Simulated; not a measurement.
Reactions of C4H8BF, SMILES `C=C(C)B(C)F`.

Calculated with an electronic-structure code (gas phase, PBE0-D4/def2-TZVP geometries, no zero-point term in ΔE). CBS: MP2 limit from def2 TZ/QZ plus the TZ coupled-cluster correction, frozen cores. This one scheme is used for every species, atoms too. Functionals use def2-TZVPP. B3LYP here is the variant with VWN-RPA as its local correlation; programs differ in this. Open shells (•) are unrestricted, without spin–orbit coupling. Spin–orbit coupling would lower the free atoms: a little for B, C, F. def2 core potentials past Kr. For I outer-core shells are correlated without core-valence functions, so the limit isn't a true one: a few kJ/mol of doubt a bond, and 10 to 20 or more in all where bonds break to atoms. Each species was taken in one conformer, which may not be the lowest. Close contacts that the SMILES don't draw, and that count in the energies: Al···F 2.01 Å in `CB(F)[NH][AlH2]`.

```csv
reaction,B3LYP-D4 (kcal/mol),HF/CBS(def2) (kcal/mol),CCSD(T)/CBS(def2) (kcal/mol)
`C=C(C)B(C)F` + HI → `CB(F)I` + `C=CC`,-11.1,-12.1,-12.1
`C=C(C)B(C)F` + `N=[CH][AlH2]` → `C=C(C)[C](=N)[AlH2]` + `CBF`,6.2,9.5,6.4
`C=C(C)B(C)F` + `CCO` → `CCOB(C)F` + `C=CC`,-32.4,-35.2,-31.8
`C=C(C)B(C)F` + H₂ → `CBF` + `C=CC`,-0.3,-6.9,0.0
`C=C(C)B(C)F` + `CC(=O)O` → `CB(F)OC(C)=O` + `C=CC`,-22.5,-26.2,-22.2
`C=C(C)B(C)F` + HCl → `C=C(C)B(F)Cl` + CH₄,-22.8,-22.7,-22.1
`C=C(C)B(C)F` + H₂ → `C=C(C)BC` + H–F,31.7,30.0,29.8
`C=C(C)B(C)F` + `NCF` → `CB(F)C(N)F` + `C=CC`,7.7,7.5,8.0
`C=C(C)B(C)F` → B• + 4 C• + F• + 8 H•,1407.3,1076.5,1401.1
`C=C(C)B(C)F` + `[NH2][AlH2]` → `CB(F)[NH][AlH2]` + `C=CC`,-23.0,-24.4,-24.5
```

Largest T1 diagnostic: 0.015, for `CC(=O)O`.

Wall-clock times of runs on species here (2 to 14 atoms): PBE0-D4/def2-TZVPP single point (21 runs), 0.05 to 4.7 s each on 2 to 4 threads, plus one NVIDIA H100 GPU for 2 of the runs; PBE0-D4/def2-TZVP vibrational analysis (16 runs), 0.15 s to 4.3 min each on 2 to 4 threads. They ran on various AMD EPYC, Arm Neoverse and Intel Xeon processors (where recorded). Some hosts and some GPUs were shared, and the program was a development build.
